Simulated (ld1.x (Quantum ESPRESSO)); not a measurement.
**Debugging a pseudopotential input (curium (Cm), ld1.x (Quantum ESPRESSO) 7.5)**

Command:

```bash
ld1.x < Cm.in > Cm.out
```

Input:

```
&input
   title='Cm', zed=96., rel=1, dft='PZ', iswitch=3, xmin=-4.5,
   config='[Rn] 5f7 6d1.5 7s1.5 7p0',
   nld=4, rlderiv=3.15, eminld=-6.0, emaxld=5.0, deld=0.02
 /
 &inputp
   pseudotype=1, tm=.true., lloc=1,
   nlcc=.true., new_core_ps=.true., rcore=1.10,
   file_pseudopw='Cm.pp', file_wfcaegen='ae.wfc', file_wfcncgen='nc.wfc'
 /
4
6S  1  0   2.00   0.00  1.55  1.55  0.0
6D  3  2   1.50   0.00  2.90  2.90  0.0
5F  4  3   7.00   0.00  1.25  1.25  0.0
6P  2  1   6.00   0.00  2.70  2.70  0.0
 &test
   configts(1)='5f7 6s2 6p6 6d1.5 7s1.5 7p0'
 /
```

This is an input that runs to its end, with one change: mesh start xmin=-4.5. The unchanged file is no sound one. ld1.x takes every shell without a wave as core, so the model core holds the 7s electrons as well and exchange and correlation see them twice. This cancels in the reference configuration, but the file is broken for other ones, and its errors say nothing about a proper core correction.

Task: How does the run end?

Result: The program runs through. The occupied levels of the test differ from the all-electron ones by at most 0.00795 Ry (unchanged input: 0.00797 Ry).

```

     Etot =  -62414.326166 Ry,  -31207.163083 Ha, -849190.168288 eV
     Etotps =  -270.201252 Ry,    -135.100626 Ha,   -3676.275318 eV

     Ekin =     124.851080 Ry,      62.425540 Ha,    1698.685475 eV
     Encl =    -387.108308 Ry,    -193.554154 Ha,   -5266.876847 eV
     Ehrt =     174.741476 Ry,      87.370738 Ha,    2377.478904 eV
     Ecxc =    -104.673629 Ry,     -52.336815 Ha,   -1424.157278 eV
     (Ecc =     -75.448555 Ry,     -37.724278 Ha,   -1026.529890 eV)
     Epseu=     -78.011871 Ry,     -39.005935 Ha,   -1061.405571 eV

     ---------------------- End of pseudopotential test ----------------------
```

Cost: of two timed runs behind this, the shorter needed 0.57 s of wall time and the longer 3.6 s, on one thread (processor not recorded).
